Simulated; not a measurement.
C2H8N2Si can be A, `C=N[SiH2]NC`, or B, `C/N=C/N[SiH3]`.

Calculated with an electronic-structure code (gas phase, PBE0-D4/def2-TZVP geometries, no zero-point term in ΔE). CBS: MP2 limit from def2 TZ/QZ plus the TZ coupled-cluster correction, frozen cores. Functionals use def2-TZVPP. B3LYP here is the variant with VWN-RPA as its local correlation; programs differ in this. Each species was taken in one conformer, which may not be the lowest.

(1) Which isomer does CCSD(T)/CBS put lower? Give the gap. (Best estimate.)

(2) Give E(B) − E(A) in kJ/mol with PBE-D4, CCSD/def2-TZVPP, B3LYP, r2SCAN-D4, PBE0-D4, MP2/def2-TZVPP, B2PLYP. (Best estimate.)

Largest T1 diagnostic: 0.013.

Results:

(1) Computed: A, by 19.8 kJ/mol.

(2) The program gave: PBE-D4 0.9, CCSD/def2-TZVPP 20.0, B3LYP 12.4, r2SCAN-D4 5.6, PBE0-D4 5.4, MP2/def2-TZVPP 15.9, B2PLYP 14.7. None reverses the order clearly.

In def2-TZVPP, CCSD(T) changes the Hartree–Fock value by −7.5 kJ/mol (the triples alone add −2.6 kJ/mol) and MP2 changes it by −9.0 kJ/mol. From PBE to PBE0 (25 % exact exchange), in def2-TZVPP and without D4, E(B) − E(A) moves by +4.4 kJ/mol.

Wall times of runs on species here (13 atoms): PBE-D4/def2-TZVPP single point (2 runs), 2.4 to 2.9 s each; CCSD(T)/def2-TZVPP single point (2 runs), 3.1 to 3.7 min each. They ran on 4 threads of Arm Neoverse V1 or Arm Neoverse V2. The hosts were shared, and the program was a development build.
